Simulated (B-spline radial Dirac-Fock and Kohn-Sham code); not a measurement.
## Elastic scattering of 1 keV electrons by neutral neptunium

Level of theory: relativistic (Dirac) partial waves in the static field of the Dirac-Fock atom with Furness-McCarthy exchange, without polarisation or absorption potentials; a B-spline atomic structure program.

The run's input, task.json:

```json
{"items": [{
  "Z": 93,
  "q": 0,
  "cfg": [[1, 0, 2], [2, 0, 2], [2, 1, 6], [3, 0, 2], [3, 1, 6], [3, 2, 10], [4, 0, 2], [4, 1, 6], [4, 2, 10], [4, 3, 14], [5, 0, 2], [5, 1, 6], [5, 2, 10], [5, 3, 4], [6, 0, 2], [6, 1, 6], [6, 2, 1], [7, 0, 2]],
  "A": 237,
  "rrms": 5.7436,
  "do": "elastic",
  "energies": [[1000, 0]],
  "theta": [0, 1, 2, 3, 5, 7, 10, 15, 20, 25, 30, 40, 50, 60, 70, 80, 90, 100, 110, 120, 130, 140, 150, 160, 170, 180]
}]}
```

Run with: `python xray2_run.py task.json out`

```
θ (°)  dσ/dΩ (a₀²/sr)  Sherman function
    0             403             0.000
    1             379             0.000
    2             319             0.000
    3             245             0.000
    5             124             0.000
    7            60.8             0.000
   10            24.1             0.000
   15            7.32            -0.006
   20            3.19            -0.015
   25            1.71            -0.014
   30            1.05             0.008
   40           0.619             0.071
   50           0.355             0.054
   60           0.114            -0.170
   70           0.116            -0.167
   80           0.249             0.058
   90           0.214             0.172
  100          0.0418             0.475
  110          0.0383            -0.513
  120           0.254            -0.175
  130           0.364            -0.107
  140           0.180            -0.101
  150          0.0135            -0.387
  160           0.276            -0.016
  170           0.853            -0.006
  180            1.16             0.000
```

Question: What integrated cross sections go with this distribution?

Answer: The total elastic cross section is 15.1 a₀², the first transport cross section 2.79 a₀² and the second, weighted with (3/2) sin²θ, 2.97 a₀². The mean deflection is ⟨1 − cos θ⟩ = 0.184, and 7.6 % of the collisions scatter beyond 90°.

On this grid of angles the cross section has minima near 60°, 110°, 150°, from interference among the few low partial waves with large phase shifts.

Phase shifts modulo π (rad) for κ = −1 to −5: -0.658, 0.213, 1.217, -0.955, 0.250.

Values without a named source are computed, but for edge energies of neutral atoms, which are taken from tables.
